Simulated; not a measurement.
`C=[CH][Ga]([F])[F]` + HI → `[F][Ga]([F])[I]` + `C=C` at 298.15 K and 1 bar (ligand exchange at a Ga–C bond).

Calculated with an electronic-structure code (gas phase, PBE0-D4/def2-TZVP geometries, no zero-point term in ΔE). CBS: MP2 limit from def2 TZ/QZ plus the TZ coupled-cluster correction, frozen cores. This one scheme is used for every species. def2 core potentials past Kr. For Ga, I outer-core shells are correlated without core-valence functions, which leaves a few kJ/mol of doubt a bond. Scalar relativity is left out up to krypton. Each species was taken in one conformer, which may not be the lowest.

| species | CCSD(T)/CBS energy (Eh) | H − E (kJ/mol) | S (J/(mol·K)) |
| --- | --- | --- | --- |
| `C=[CH][Ga]([F])[F]` | -2201.50275 | 141.5 | 346.7 |
| HI | -298.03592 | 22.7 | 206.5 |
| `[F][Ga]([F])[I]` | -2421.09887 | 29.6 | 332.7 |
| `C=C` | -78.48111 | 144.6 | 218.9 |

H − E and S are ideal-gas, rigid-rotor, harmonic terms from PBE0-D4/def2-TZVP, for one conformer and one mirror image of each species. 1 Eh = 2625.50 kJ/mol, R = 8.31446 J/(mol·K).

By hand: ΔE, ΔH, ΔS and ΔG.

ΔE = (-2421.09887) + (-78.48111) − (-2201.50275) − (-298.03592) = -0.04131 Eh = -108.5 kJ/mol. Δ(H − E) = 29.6 + 144.6 − 141.5 − 22.7 = 10.0, so ΔH = -98.5 kJ/mol. ΔS = 332.7 + 218.9 − 346.7 − 206.5 = -1.6 J/(mol·K). ΔG = -98.5 − 298.15 × (-1.6)/1000 = -98.0 kJ/mol.

By hand: the equilibrium constant, and the temperature at which ΔG would vanish if ΔH and ΔS stayed fixed.

log₁₀ K = −ΔG/(RT ln 10) = 17.2. ΔG = 0 at ΔH/ΔS = 61562 K, far beyond where these terms or the molecules hold.

The number of gas molecules stays the same, so ΔS is small and ΔH decides. A doubt of 5 kJ/mol in ΔE shifts log₁₀ K by 0.9 here. Other conformers and mirror images would add mixing entropy, several J/(mol·K) or more a flexible species. These are equilibria of isolated gas molecules and say nothing of rates. Largest T1 diagnostic: 0.014 (customary marks: 0.02 for closed shells, 0.045 for open ones).

Wall times of runs on species here (2 to 8 atoms): PBE0-D4/def2-TZVP relaxation (4 runs), 2 to 14 s each; PBE0-D4/def2-TZVP vibrational analysis (4 runs), 3.6 to 58 s each. They ran on 2 to 4 threads of various AMD EPYC, Arm Neoverse and Intel Xeon processors (where recorded). Some hosts were shared, and the program was a development build.
